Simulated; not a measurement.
Reaction (formal exchange of groups at a B–O bond): `OB(O)O[SiH3]` + `NCOCO` → `NB(O)O[SiH3]` + `OCOCO`

Isolated molecules relaxed with PBE0-D4/def2-TZVP; ΔE leaves out vibrations. CCSD(T)/CBS is the MP2 limit (def2-TZVPP, def2-QZVPP) plus CCSD(T) − MP2 in def2-TZVPP, frozen cores. Functionals use def2-TZVPP. One conformer a species, not always the lowest.

`OB(O)O[SiH3]`:

Z-matrix (Å, degrees):
```
Si
O 1 1.653
H 1 1.484 2 110.7
H 1 1.484 2 110.7 3 121.9
H 1 1.482 2 106.3 3 -119.0
B 2 1.365 1 130.1 3 -60.9
O 6 1.366 2 120.9 1 180.0
O 6 1.365 2 119.4 1 -0.0
H 7 0.960 6 112.1 2 0.0
H 8 0.960 6 112.6 2 180.0
```

`NCOCO`:

Cartesian coordinates in Å:
```
N -0.899 -0.531 1.265
C -0.814 0.643 0.433
O 0.468 0.803 -0.112
C 0.782 -0.154 -1.097
O 2.151 -0.176 -1.294
H -0.575 -0.355 2.205
H -1.835 -0.907 1.304
H -1.002 1.581 0.966
H -1.567 0.550 -0.363
H 0.337 0.136 -2.057
H 0.392 -1.131 -0.781
H 2.561 -0.458 -0.471
```

`NB(O)O[SiH3]`:

Cartesian coordinates in Å:
```
N -0.122 0.955 -1.847
B 0.173 0.164 -0.718
O 1.169 -0.786 -0.685
O -0.567 0.338 0.423
Si -0.462 -0.421 1.879
H -0.860 1.635 -1.819
H 0.359 0.903 -2.725
H 1.665 -0.881 -1.498
H -1.516 0.171 2.739
H -0.703 -1.881 1.743
H 0.865 -0.198 2.508
```

`OCOCO`:

Z-matrix (Å, degrees):
```
C
O 1 1.408
O 1 1.393 2 113.5
H 1 1.096 2 109.8 3 124.4
H 1 1.090 2 104.8 3 -117.3
C 2 1.395 1 114.8 3 -57.6
H 3 0.960 1 108.9 2 91.2
O 6 1.399 2 113.4 1 -58.6
H 6 1.094 2 105.1 1 178.6
H 6 1.094 2 111.2 1 60.3
H 8 0.962 6 108.3 2 -65.1
```

| level | ΔE (kJ/mol) | difference from CCSD(T)/CBS |
| --- | --- | --- |
| PBE-D4 | 24.1 | -3.3 |
| r2SCAN-D4 | 24.8 | -2.6 |
| ωB97X-V | 25.2 | -2.2 |
| ωB97M-V | 25.9 | -1.5 |
| B2PLYP | 26.9 | -0.5 |
| PBE | 24.8 | -2.6 |
| PBE0 | 26.6 | -0.8 |
| HF/def2-TZVPP | 30.7 | 3.3 |
| MP2/def2-TZVPP | 28.3 | 0.9 |
| SCS-MP2/def2-TZVPP | 28.2 | 0.8 |
| CCSD/def2-TZVPP | 28.4 | 1.0 |
| CCSD(T)/def2-TZVPP | 27.5 | 0.1 |
| MP2/def2-QZVPP | 28.3 | 0.9 |
| SCS-MP2/def2-QZVPP | 28.3 | 0.9 |
| HF/CBS(def2) | 31.2 | 3.8 |
| CCSD/CBS(def2) | 28.2 | 0.8 |
| CCSD(T)/CBS | 27.4 | 0 |

Largest T1 diagnostic among the species: 0.012.

CCSD(T)/CBS has its own doubt, a few kJ/mol and more with outer-core shells, so smaller differences from it don't rank the levels.

Wall-clock times of runs on species here (10 to 12 atoms): PBE-D4/def2-TZVPP single point (4 runs), 2.1 to 3 s each; r2SCAN-D4/def2-TZVPP single point (4 runs), 3.8 to 4.4 s each; B97M-V/def2-TZVPP single point (2 runs), 6.5 to 7.5 s each; wB97M-V/def2-TZVPP single point (4 runs), 8.5 to 9.5 s each; PBE0-D4/def2-TZVP relaxation (4 runs), 21 to 33 s each; CCSD(T)/def2-TZVPP single point (4 runs), 2 to 3.2 min each. They ran on 4 threads of various Arm Neoverse and Intel Xeon processors. The hosts were shared, so the times are rough. The program was a development build.
